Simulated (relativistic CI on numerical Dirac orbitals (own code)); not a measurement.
## Pa⁹⁺: q coefficients and field-shift factors

These numbers are calculated, not measured: Dirac-Coulomb-Breit CI, orbitals from a KLI potential per configuration, derivatives by finite differences, unscaled Slater integrals, QED left out (own radial code, finite nucleus).

Configurations in the expansion (outside the closed core [Xe] 4f14 5d10): 6s2 6p2, 6s2 5f2, 6s2 6p 5f, 6s 6p3, 6s2 6p 6d, 6p4, 6s2 6d2, 6s2 5f 6d. Levels of other configurations are missing.

With x = (α/α₀)² − 1 an excitation energy changes as ω = ω₀ + qx; K = 2q/ω₀ is the relative enhancement. Terms are leading LS components, so labels can repeat. The field-shift factor is F = δν/δ⟨r²⟩ for the transition from the lowest level.

Lowest level 6s2 6p2 3P_0.

```
         Level  ω₀ (cm⁻¹)  q (cm⁻¹)     K  F (GHz/fm²)
  6s2 6p2 3P_1      86360    133500  3.09        -61.3
  6s2 6p2 1D_2      94460    134100  2.84        -61.2
6s2 6p 5f 3G_3     167738    182800  2.18        -78.3
6s2 6p 5f 3F_2     175404    204700  2.33        -90.9
6s2 6p 5f 3D_3     178662    189900  2.13        -76.9
6s2 6p 5f 3G_4     181098    191500  2.11        -77.6
  6s2 6p2 3P_2     189251    254600  2.69         -121
  6s2 6p2 1S_0     202904    271800  2.68         -139
  6s 6p3 5S°_2     238931    187800  1.57         -628
6s2 6p 5f 1F_3     261230    320700  2.46         -144
6s2 6p 5f 3F_4     266393    322800  2.42         -143
6s2 6p 5f 3D_2     270078    319800  2.37         -144
  6s 6p3 3D°_1     271120    183400  1.35         -573
```

At this charge transitions that keep the count of f electrons are usually good to a few per cent. Levels and lines within the n = 5 or 6 shells can be off by up to 10 % or somewhat more, and those that change n by about 2 %, since core polarisation is missing. Levels that differ in their count of f electrons can be misplaced by several ten thousand cm⁻¹, since the correlation energy of f electrons is missing or only estimated; rates across such gaps can be off by orders of magnitude.
